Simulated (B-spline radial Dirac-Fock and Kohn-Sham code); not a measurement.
# Scattering functions of Rn²⁸⁺

System: radon as Rn²⁸⁺, configuration [Kr] 4d10 4f12.

Calculated with a radial finite-basis atomic code, using configuration-average Dirac-Fock orbitals. f₀ is the Fourier transform of the spherical electron density, S the Waller-Hartree incoherent function, and s = sin θ/λ. The electron scattering factor follows from the Mott-Bethe formula f_e = 0.023934 Å⁻¹·(Z − f₀)/s².

```csv
s (Å⁻¹),f₀,S,f_e (Å)
0,58.000,0.000,–
0.08,57.745,0.184,105.667
0.1,57.602,0.286,67.969
0.13,57.329,0.481,40.604
0.15,57.109,0.638,30.732
0.19,56.581,1.013,19.505
0.23,55.939,1.465,13.601
0.29,54.774,2.277,8.886
0.35,53.392,3.227,6.371
0.43,51.258,4.665,4.497
0.53,48.227,6.654,3.218
0.66,43.918,9.395,2.312
0.81,38.807,12.558,1.722
1,32.711,16.330,1.275
1.22,26.792,20.254,0.952
1.51,21.210,24.785,0.680
1.85,17.290,29.405,0.480
2.28,14.498,34.315,0.329
2.8,12.093,38.869,0.226
3.45,9.424,42.857,0.154
4.24,6.994,46.185,0.105
5.22,5.376,49.062,0.071
6.42,4.429,51.477,0.047
```

f₀ starts at the number of electrons, 58, and has fallen to half at s ≈ 1.14 Å⁻¹. The sum of ⟨r²⟩ over the electrons is 5.433 bohr². For an ion f_e diverges as s goes to zero, because of the net charge.
